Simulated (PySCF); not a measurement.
Order these species by their calculated properties.

Each SMILES stands for a single optimised conformer of the isolated species (atoms past krypton carry core potentials, spin–orbit coupling is left out); the electronic structure was computed with PySCF and density fitting.

The conformers computed, where there is a choice (atom-mapped SMILES and torsion angles):
- `[CH3:1][C:2](=[O:3])[c:4]1[n:5][cH:6][s:7][n:8]1`: C1–C2–C4–N5 1°
- `[CH3:1][O:2][SiH2:3][PH2:4]`: C1–O2–Si3–P4 57°, H–P4–Si3–O2 179°, H–P4–Si3–O2 85°
- `[CH2:1]=[CH:2][CH2:3][CH:4]([F:5])[F:6]`: C1–C2–C3–C4 -122°, C2–C3–C4–F5 -60°
- `[CH3:1][S:2][SH:3]`: H–S3–S2–C1 -88°
- `[cH:1]1[cH:2][cH:3][c:4](-[c:5]2[cH:6][cH:7][cH:8][s:9]2)[n:10][cH:11]1`: C3–C4–C5–C6 180°

**Question.** Rank by electronic spatial extent ⟨r²⟩ about the centre of nuclear charge, highest first (PBE0/def2-SVPD at PBE0-D3(BJ)/def2-SVP geometries).
A. `CO[SiH2]P`
B. `C=CCC(F)F`
C. `CC(=O)c1ncsn1`
D. `[CH3][Ge]([CH3])([F])[F]`
E. `C1C[S][GeH2][S]1`

**Answer.** C (1109 bohr²), E (916 bohr²), B (687 bohr²), A (632 bohr²), D (582 bohr²).

**Question.** Give the two extremes of that set in Å².

**Answer.** `[CH3][Ge]([CH3])([F])[F]`: 163 Å²; `CC(=O)c1ncsn1`: 311 Å².

**Question.** Rank by lowest singlet excitation, highest first (TDDFT PBE0/def2-SVPD at PBE0-D3(BJ)/def2-SVP geometries).
A. `CO[SiH2]P`
B. `CC#[C][AlH][CH3]`
C. `CC(=O)c1ncsn1`
D. `[O]=[W]([F])([F])([F])[F]`

**Answer.** A (6.21 eV), D (5.64 eV), B (4.61 eV), C (3.61 eV).

**Question.** Rank by vertical ionisation energy, lowest first (ΔSCF PBE0/def2-SVPD at PBE0-D3(BJ)/def2-SVP geometries).
A. `CC#[C][AlH][CH3]`
B. `CO[SiH2]P`
C. `[O]=[W]([F])([F])([F])[F]`
D. `C1C[S][GeH2][S]1`

**Answer.** D (9.01 eV), A (9.23 eV), B (9.40 eV), C (14.05 eV).

**Question.** Rank by HOMO energy, highest first (PBE0/def2-SVPD at PBE0-D3(BJ)/def2-SVP geometries).
A. `C1C[S][GeH2][S]1`
B. `C=CCC(F)F`
C. `CC(=O)C1=NSC=N1`
D. `[CH3][Ge]([CH3])([F])[F]`
E. `[O]=[W]([F])([F])([F])[F]`
F. `CO[SiH2]P`

**Answer.** A (-7.02 eV), F (-7.42 eV), C (-7.70 eV), B (-7.91 eV), D (-9.12 eV), E (-11.89 eV).

**Question.** Rank by dipole moment, lowest first (PBE0/def2-SVPD at PBE0-D3(BJ)/def2-SVP geometries).
A. `CO[SiH2]P`
B. `[CH3][Ge]([CH3])([F])[F]`
C. `C(C=C)C(F)F`
D. `CC(=O)c1nscn1`
E. `C1C[S][GeH2][S]1`

**Answer.** A (0.42 D), E (1.06 D), C (2.07 D), B (3.62 D), D (4.35 D).

**Question.** By how much do the two ends of that ranking differ?

**Answer.** By 3.93 D, between `CC(=O)c1ncsn1` and `CO[SiH2]P`.

**Question.** Rank by smallest rotational constant, lowest first (PBE0-D3(BJ)/def2-SVP).
A. `SSC` (CH4S2)
B. `CO[SiH2]P` (CH7OPSi)
C. `c1ccc(-c2cccs2)nc1` (C9H7NS)
D. `C1CC[SiH2]C1` (C4H10Si)

**Answer.** C (0.510 GHz), B (2.015 GHz), D (2.649 GHz), A (3.638 GHz).

**Question.** Give the two extremes of that set in cm⁻¹.

**Answer.** `c1ccc(-c2cccs2)nc1`: 0.0170 cm⁻¹; `CSS` (hydrogen methyl disulfide): 0.1213 cm⁻¹.

Wall-clock times: PBE0-D3(BJ)/def2-SVP geometry optimisation (4 runs, 7 to 18 atoms), 11 s to 4.4 min each on 1 to 2 threads; TDDFT PBE0/def2-SVPD (7 runs, 6 to 12 atoms), 23 s to 1.9 min each on one thread. They ran on various Arm Neoverse and Intel Xeon processors (where recorded). This isn't a like-for-like benchmark. Some hosts were shared with other jobs.
